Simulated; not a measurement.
Results at the PBE0-D4/def2-TZVP geometry: HOMO–LUMO gap (PBE/def2-TZVPP) 4.35 eV; HOMO energy (B3LYP/def2-TZVPP) -6.26 eV; HOMO energy (PBE/def2-TZVPP) -5.21 eV.

Q: Which molecule gave them?
A. `FC1=CO[SiH2]C1`
B. `S[SiH](Cl)[O][GaH2]`
C. `NC1C[SiH2][SiH2]1`
D. `FCOB[SiH3]`

A: A. The others give `FCOB[SiH3]`: 4.29, -7.78, -6.68; `NC1C[SiH2][SiH2]1`: 4.70, -6.53, -5.43; `S[SiH](Cl)[O][GaH2]`: 3.96, -7.43, -6.45.

B3LYP here is the variant with VWN-RPA as its local correlation; programs differ in this.

Wall times of runs on species here: PBE0-D4/def2-TZVP vibrational analysis (2 runs), 2.6 to 2.7 min each. They ran on 4 threads of Arm Neoverse V2 or virtual AMD Turin. Shared hosts; development build.
